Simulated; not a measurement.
Results of a calculation; reference values are marked as such.
Th42+, 48 electrons, occupied as [Kr] 4d10 4f2. Level of theory: Dirac Kohn-Sham, PBEsol, spin-unpolarised, spherical densities, finite nucleus; open shells fill j = l - 1/2 first; Fermi nuclear charge, rms radius 5.7848 fm (a radial shooting solver on a logarithmic mesh with Libxc functionals).

Normalised radial functions P(r) = r R(r) (large component), r in bohr:

r,4s1/2,4d5/2,5s1/2
0.002254,0.4653,0.0003,0.2897
0.002562,0.4940,0.0005,0.3075
0.002911,0.5214,0.0007,0.3245
0.003309,0.5466,0.0010,0.3402
0.003761,0.5684,0.0015,0.3537
0.004274,0.5856,0.0021,0.3643
0.004858,0.5963,0.0030,0.3708
0.005521,0.5987,0.0043,0.3721
0.006275,0.5906,0.0061,0.3669
0.007132,0.5698,0.0086,0.3536
0.008106,0.5336,0.0122,0.3308
0.009213,0.4797,0.0172,0.2969
0.01047,0.4059,0.0241,0.2505
0.0119,0.3107,0.0336,0.1908
0.01353,0.1932,0.0466,0.1172
0.01537,0.0544,0.0643,0.0303
0.01747,-0.1031,0.0880,-0.0681
0.01986,-0.2740,0.1195,-0.1746
0.02257,-0.4495,0.1606,-0.2837
0.02565,-0.6178,0.2137,-0.3877
0.02916,-0.7631,0.2810,-0.4766
0.03287,-0.8619,0.3586,-0.5356
0.03736,-0.9083,0.4581,-0.5606
0.04246,-0.8749,0.5747,-0.5343
0.04826,-0.7465,0.7063,-0.4476
0.05485,-0.5170,0.8473,-0.2972
0.06234,-0.1939,0.9881,-0.0891
0.07085,0.1971,1.1140,0.1586
0.08053,0.6104,1.2054,0.4140
0.09153,0.9823,1.2385,0.6333
0.104,1.2388,1.1879,0.7664
0.1182,1.3091,1.0311,0.7668
0.1344,1.1434,0.7543,0.6056
0.1527,0.7321,0.3592,0.2866
0.1736,0.1182,-0.1310,-0.1434
0.1973,-0.6027,-0.6701,-0.5939
0.2242,-1.2991,-1.1922,-0.9455
0.2548,-1.8361,-1.6225,-1.0803
0.2896,-2.1135,-1.8942,-0.9213
0.3292,-2.0978,-1.9666,-0.4690
0.3741,-1.8312,-1.8392,0.1842
0.4252,-1.4132,-1.5537,0.8733
0.4794,-0.9890,-1.2059,1.3871
0.5449,-0.5943,-0.8256,1.6624
0.6193,-0.3095,-0.5006,1.6183
0.7039,-0.1377,-0.2653,1.3234
0.8,-0.0514,-0.1208,0.9152
0.9093,-0.0157,-0.0463,0.5326
1.033,-0.0038,-0.0146,0.2580
1.175,-0.0007,-0.0037,0.1024
1.335,-0.0001,-0.0007,0.0326
1.517,0.0000,-0.0001,0.0081
1.724,0.0000,0.0000,0.0015

4s1/2: eigenvalue -2883.0 eV, 3 radial nodes at r = 0.0161, 0.0666, 0.177 bohr, <r> = 0.315 bohr, 90 % of the charge inside 0.447 bohr. 4d5/2: eigenvalue -2216.1 eV, 1 radial node at r = 0.168 bohr, <r> = 0.337 bohr, 90 % of the charge inside 0.492 bohr. 5s1/2 (empty): eigenvalue -1560.6 eV, 4 radial nodes at r = 0.0160, 0.0654, 0.167, 0.362 bohr, <r> = 0.561 bohr, 90 % of the charge inside 0.779 bohr.

Cost: the calculation behind this took 0.15 s (wall time) on one thread (processor not recorded).
